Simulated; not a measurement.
Values are calculated unless marked as measured or tabulated.
The polonium ion Po4+, [Hg]. Code: a radial shooting solver on a logarithmic mesh with Libxc functionals. Model: non-relativistic Kohn-Sham, PBE, spin-polarised, spherical densities, point nucleus. Every spin shell is full or empty, so the densities are truly spherical. Functionals are evaluated on that one density, not self-consistently. Rank these exchange functionals by their error against the exact value of the orbitals, and give that value: LDA, PBE, PW91, PW86, OPTX, EV93, TPSS, revTPSS, SCAN, r2SCAN, Tao-Mo, MVS.

Answer. Exact: -372.051 hartree. From best to worst, with 100 (|E| - |E exact|)/|E exact| (equal figures are ties): PW91 +0.02, SCAN +0.03, MVS +0.06, r2SCAN -0.20, PBE -0.36, PW86 -0.43, TPSS -0.46, EV93 -0.53, Tao-Mo -0.85, revTPSS -0.92, OPTX +1.94, LDA -3.75.

The run behind this took 0.41 s of wall time on one thread (processor not recorded).
